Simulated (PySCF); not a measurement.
Isomers of CH6B2O. Gas-phase values, no solvent. One relaxed conformer stands for each flexible species; it need not be the lowest. Strings in code marks are SMILES.

Computed with PBE-D3(BJ)/def2-TZVP // B3LYP-D3(BJ)/def2-TZVP (PySCF). 

```tsv
species	LUMO (eV)	HOMO–LUMO gap (eV)
`B(CB)O`	-2.51	4.81
`CBBO` (C–B–B–O torsion -95°, B–B–O–H torsion 0°)	[?]	3.69
`BBOC`	-2.89	3.47
`BC(B)O`	-2.80	[?]
`BCOB`	-2.77	[?]
`BOBC`	-1.62	5.60
`BBCO`	-2.79	3.29
`BB(C)O`	[?]	3.77
```

What belongs in the gaps?


- `CBBO` (C–B–B–O torsion -95°, B–B–O–H torsion 0°), LUMO (eV): -2.41
- `BC(B)O`, HOMO–LUMO gap (eV): 3.72
- `BCOB`, HOMO–LUMO gap (eV): 4.32
- `BB(C)O`, LUMO (eV): -2.67
